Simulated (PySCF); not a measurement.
CH7BO, neutral, multiplicity 1. Atoms are numbered in the order given.

```xyz
10

B      0.6605    -0.2324    -0.2034
H      1.3066    -0.9831     0.4892
H      1.3336     0.5165    -0.8829
C     -0.6441    -0.8219    -0.8898
H     -1.2657    -0.0668    -1.3875
H     -1.2817    -1.3832    -0.1997
H     -0.3397    -1.5213    -1.6762
O      0.0558     0.8414     1.0047
H     -0.4524     1.5302     0.5602
H      0.8154     1.2694     1.4156
```
Charge 0, spin multiplicity 1.

Geometry: PBE0-D3(BJ)/def2-TZVP.

Level of theory: ωB97X/def2-TZVPD in PySCF.

Mulliken values depend strongly on the basis, most of all with diffuse functions as here. Atomic charges (e):

```
atom  Mulliken  meta-Löwdin    IAO
----  --------  -----------  -----
B1        0.01        -0.11  -0.07
H2       -0.12        -0.03  -0.03
H3       -0.11        -0.05  -0.05
C4       -0.79        -0.45  -0.56
H5        0.23         0.09   0.12
H6        0.24         0.10   0.13
H7        0.23         0.12   0.15
O8       -0.46        -0.43  -0.48
H9        0.38         0.37   0.39
H10       0.39         0.38   0.40
```
